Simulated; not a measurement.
Reactions of `[NH]=[Ta]([NH2])([Cl])[Cl]`.

Isolated molecules relaxed with PBE0-D4/def2-TZVP; ΔE leaves out vibrations. CCSD(T)/CBS adds triple-zeta CCSD(T) − MP2 to the extrapolated MP2 energy (def2 sets, frozen cores). Functionals use def2-TZVPP. B3LYP here is the variant with VWN-RPA as its local correlation; programs differ in this. def2 core potentials past Kr. For Ta, V, W outer-core shells are correlated without core-valence functions, which leaves a few kJ/mol of doubt a bond. Scalar relativity is left out up to krypton. One conformer a species, not always the lowest.

```
                                                                                                             reaction  CCSD(T)/CBS(def2) (kcal/mol)
  `[NH]=[Ta]([NH2])([Cl])[Cl]` + `[NH]=[V]([NH2])([F])[F]` → `[NH]=[Ta]([NH2])([NH2])[Cl]` + `[NH]=[V]([F])([F])[Cl]`                             ?
`[NH]=[Ta]([NH2])([Cl])[Cl]` + `[CH3][W](=[O])(=[O])[OH]` → `[CH3][Ta](=[NH])([Cl])[Cl]` + `[NH2][W](=[O])(=[O])[OH]`                           8.6
        `[NH]=[Ta]([NH2])([Cl])[Cl]` + `C[CH2][Al]([OH])[Cl]` → `[NH]=[Ta]([Cl])([Cl])[Cl]` + `C[CH2][Al]([NH2])[OH]`                           6.8
                         `[NH]=[Ta]([NH2])([Cl])[Cl]` + `OC(F)[SiH3]` → `[NH]=[Ta]([NH2])([OH])[Cl]` + `FC([SiH3])Cl`                           7.1
```

(1) Fill in the missing values. (Estimate.)

Largest T1 diagnostic: 0.030, for `[NH]=[V]([F])([F])[Cl]`, so its coupled-cluster energy is less sure.

## Answers

(1) The program gave: `[NH]=[Ta]([NH2])([Cl])[Cl]` + `[NH]=[V]([NH2])([F])[F]` → `[NH]=[Ta]([NH2])([NH2])[Cl]` + `[NH]=[V]([F])([F])[Cl]`: +8.3 kcal/mol.

Wall times of runs on species here (6 to 13 atoms): PBE0-D4/def2-TZVPP single point (13 runs), 2.1 to 5.5 s each; PBE0-D4/def2-TZVP relaxation (13 runs), 13 to 72 s each; PBE0-D4/def2-TZVP vibrational analysis (13 runs), 59 s to 3.3 min each; CCSD(T)/def2-TZVPP single point (13 runs), 62 s to 6.9 min each. They ran on 2 to 4 threads of various AMD EPYC, Arm Neoverse and Intel Xeon processors (where recorded). Some hosts were shared with other jobs. The program was a development build.
